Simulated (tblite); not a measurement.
Parent: `[CH2:1]=[CH:2]/[C:3]([CH3:4])=[N:5]\[CH2:6][SiH3:7]` with C1–C2–C3–C4 7°, C3–N5–C6–Si7 88°, C5H11NSi.

Structures optimised with GFN2-xTB, isolated species. One conformer each, not checked by frequencies here.

```
coordinate of the parent    value
                   C1=C2  1.328 Å
                   C2–C3  1.464 Å
                   C3–C4  1.502 Å
                   C3=N5  1.271 Å
                   N5–C6  1.417 Å
                  C6–Si7  1.917 Å
                C1–C2–C3   125.4°
                C2–C3–C4   118.0°
                C2–C3–N5   126.1°
                C4–C3–N5   116.0°
                C3–N5–C6   125.4°
               N5–C6–Si7   109.2°
```

Question: How does the shared frame change in `[CH2:1]=[CH:2]/[C:3]([CH3:4])=[N:5]\[C@H:6]([SiH3:7])[CH2:8][OH:9]` with C1–C2–C3–C4 -6°, C3–N5–C6–Si7 -87°, N5–C6–C8–O9 -64°, C6–C8–O9–H 54°, C6H13NOSi? Atoms pair as C1 = C1, C2 = C2, C3 = C3, C4 = C4, N5 = N5, C6 = C6, Si7 = Si7 (parent first).

Answer: 
| parent | relative | value in the relative | change |
| --- | --- | --- | --- |
| C1=C2 | C1=C2 | 1.329 Å | +0.001 |
| C2–C3 | C2–C3 | 1.463 Å | -0.001 |
| C3–C4 | C3–C4 | 1.502 Å | 0.000 |
| C3=N5 | C3=N5 | 1.272 Å | +0.001 |
| N5–C6 | N5–C6 | 1.423 Å | +0.006 |
| C6–Si7 | C6–Si7 | 1.920 Å | +0.003 |
| C1–C2–C3 | C1–C2–C3 | 125.3° | -0.1 |
| C2–C3–C4 | C2–C3–C4 | 117.9° | -0.1 |
| C2–C3–N5 | C2–C3–N5 | 126.1° | 0.0 |
| C4–C3–N5 | C4–C3–N5 | 116.0° | 0.0 |
| C3–N5–C6 | C3–N5–C6 | 126.1° | +0.7 |
| N5–C6–Si7 | N5–C6–Si7 | 107.8° | -1.4 |

Of the parent's bonds, N5–C6 changes most (+0.006 Å). Bonds of the relative outside the shared frame: C6–C8 1.531, C8–O9 1.406 Å. Point group C1 → C1.

Question: How does the shared frame change in `[CH2:1]=[CH:2]/[C:3]([CH3:4])=[N:5]\[C@@H:6]([SiH3:7])[CH:8]([F:9])[F:10]` with C1–C2–C3–C4 0°, C3–N5–C6–Si7 90°, N5–C6–C8–F9 -156°, C6H11F2NSi? Atoms pair as C1 = C1, C2 = C2, C3 = C3, C4 = C4, N5 = N5, C6 = C6, Si7 = Si7 (parent first).

Answer: 
```tsv
parent	relative	value in the relative	change
C1=C2	C1=C2	1.329 Å	+0.001
C2–C3	C2–C3	1.463 Å	-0.001
C3–C4	C3–C4	1.500 Å	-0.002
C3=N5	C3=N5	1.273 Å	+0.002
N5–C6	N5–C6	1.419 Å	+0.002
C6–Si7	C6–Si7	1.930 Å	+0.013
C1–C2–C3	C1–C2–C3	125.1°	-0.3
C2–C3–C4	C2–C3–C4	118.1°	+0.1
C2–C3–N5	C2–C3–N5	126.0°	-0.1
C4–C3–N5	C4–C3–N5	115.9°	-0.1
C3–N5–C6	C3–N5–C6	125.6°	+0.2
N5–C6–Si7	N5–C6–Si7	108.3°	-0.9
```

Of the parent's bonds, C6–Si7 changes most (+0.013 Å). Bonds of the relative outside the shared frame: C6–C8 1.514, C8–F9 1.363, C8–F10 1.357 Å. Point group C1 → C1.

Question: How does the shared frame change in `[CH2:1]=[CH:2]/[C:3]([CH3:4])=[N:5]\[C@@H:6]([SiH3:7])[O:8][CH3:9]` with C1–C2–C3–C4 11°, C3–N5–C6–Si7 -94°, N5–C6–O8–C9 76°, C6H13NOSi? Atoms pair as C1 = C1, C2 = C2, C3 = C3, C4 = C4, N5 = N5, C6 = C6, Si7 = Si7 (parent first).

Answer: 
```json
{"parent": "C1=C2", "relative": "C1=C2", "value in the relative": "1.329 Å", "change": "+0.001"}
{"parent": "C2–C3", "relative": "C2–C3", "value in the relative": "1.463 Å", "change": "-0.001"}
{"parent": "C3–C4", "relative": "C3–C4", "value in the relative": "1.504 Å", "change": "+0.002"}
{"parent": "C3=N5", "relative": "C3=N5", "value in the relative": "1.273 Å", "change": "+0.002"}
{"parent": "N5–C6", "relative": "N5–C6", "value in the relative": "1.398 Å", "change": "-0.019"}
{"parent": "C6–Si7", "relative": "C6–Si7", "value in the relative": "1.927 Å", "change": "+0.010"}
{"parent": "C1–C2–C3", "relative": "C1–C2–C3", "value in the relative": "125.0°", "change": "-0.4"}
{"parent": "C2–C3–C4", "relative": "C2–C3–C4", "value in the relative": "117.8°", "change": "-0.2"}
{"parent": "C2–C3–N5", "relative": "C2–C3–N5", "value in the relative": "126.5°", "change": "+0.4"}
{"parent": "C4–C3–N5", "relative": "C4–C3–N5", "value in the relative": "115.6°", "change": "-0.4"}
{"parent": "C3–N5–C6", "relative": "C3–N5–C6", "value in the relative": "129.3°", "change": "+3.9"}
{"parent": "N5–C6–Si7", "relative": "N5–C6–Si7", "value in the relative": "108.5°", "change": "-0.7"}
```

Of the parent's bonds, N5–C6 changes most (-0.019 Å). Bonds of the relative outside the shared frame: C6–O8 1.423, O8–C9 1.405 Å. Point group C1 → C1.

These are computed values.

Cost: 4 timed runs behind this (GFN2-xTB geometry optimisation; inputs of 18 to 22 atoms) took 0.75 to 1.9 s of wall time each, on one thread of Arm Neoverse N1 or Arm Neoverse V2. The hosts were shared with other jobs.
